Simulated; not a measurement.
Calculated with an electronic-structure code (gas phase, PBE0-D4/def2-TZVP geometries, no zero-point term in ΔE). CCSD(T)/CBS is the MP2 limit (def2-TZVPP, def2-QZVPP) plus CCSD(T) − MP2 in def2-TZVPP, frozen cores. This one scheme is used for every species. DFT in def2-TZVPP. Each species was taken in one conformer, which may not be the lowest. Close contacts that the SMILES don't draw, and that count in the energies: Al···S 2.52 Å in `C[SiH](S)[SiH2][AlH2]`.

Reaction (formal exchange of groups at the Si–Si bond): `C[SiH](S)[SiH2][AlH2]` + BH₃ → `B[SiH](C)S` + `[AlH2][SiH3]`

`C[SiH](S)[SiH2][AlH2]`:

```xyz
14

C     2.342    0.308   -0.551
Si    0.498    0.570   -0.413
S    -0.544   -1.154   -1.390
Si   -0.760    0.496    1.547
Al   -2.482   -0.528    0.095
H     2.648    0.168   -1.590
H     2.659   -0.560    0.032
H     2.860    1.185   -0.152
H     0.057    1.650   -1.338
H    -0.076   -2.077   -0.529
H    -0.829    1.819    2.229
H    -0.023   -0.451    2.441
H    -3.120   -1.935    0.472
H    -3.230    0.509   -0.852
```

BH₃:

Z-matrix (Å, degrees):
```
B
H 1 1.193
H 1 1.193 2 120.0
H 1 1.193 2 120.0 3 180.0
```

`B[SiH](C)S`:

Cartesian coordinates in Å:
```
B 0.796 -0.860 1.626
Si 0.237 0.402 0.167
C -0.333 -0.448 -1.402
S -1.300 1.673 0.967
H 0.530 -0.677 2.777
H 1.456 -1.822 1.358
H 1.450 1.219 -0.154
H -1.211 -1.068 -1.213
H -0.594 0.286 -2.168
H 0.465 -1.083 -1.796
H -1.494 2.377 -0.162
```

`[AlH2][SiH3]`:

Cartesian coordinates in Å:
```
Al -0.248 -0.977 -0.983
Si 0.182 0.745 0.715
H -0.541 -0.597 -2.497
H -0.235 -2.510 -0.565
H -0.816 0.653 1.820
H 1.528 0.552 1.332
H 0.130 2.133 0.177
```

CCSD(T)/CBS gives +74.2 kJ/mol.

Problem. Another level gave +74.7 kJ/mol. Which?
A. PBE/def2-TZVPP
B. LDA (SPW92)/def2-TZVPP
C. PBE-D4/def2-TZVPP
D. CAM-B3LYP-D4/def2-TZVPP

Solution. A. PBE 74.7, LDA (SPW92) 90.7, CAM-B3LYP-D4 65.4, PBE-D4 84.7 kJ/mol.

Largest T1 diagnostic among the species: 0.013.

In def2-TZVPP, CCSD(T) changes the Hartree–Fock value by +35.8 kJ/mol (the triples alone add +7.8 kJ/mol) and MP2 changes it by +44.1 kJ/mol. Leaving LDA and LC-ωPBE aside and taking each functional with its dispersion term where it has one, the values, not all of them listed here, spread over 20.0 kJ/mol, from B2PLYP to PBE-D4. LDA lies +16.0 kJ/mol from PBE without D4.

CCSD(T)/CBS has its own doubt, a few kJ/mol and more with outer-core shells, so smaller differences from it don't rank the levels.

Wall times of runs on species here (4 to 14 atoms): PBE-D4/def2-TZVPP single point (4 runs), 0.65 to 7 s each; CAM-B3LYP-D4/def2-TZVPP single point (4 runs), 0.65 to 9.5 s each; LC-wPBE/def2-TZVPP single point (3 runs), 1.9 to 7 s each; B3LYP-D4/def2-TZVPP single point (4 runs), 0.55 to 13 s each; MP2/def2-QZVPP single point (2 runs), 36 to 56 s each; CCSD(T)/def2-TZVPP single point (4 runs), 0.85 s to 14 min each. They ran on 2 to 4 threads of Arm Neoverse N1 or Arm Neoverse V2 (where recorded). Some hosts were shared with other jobs. The program was a development build.
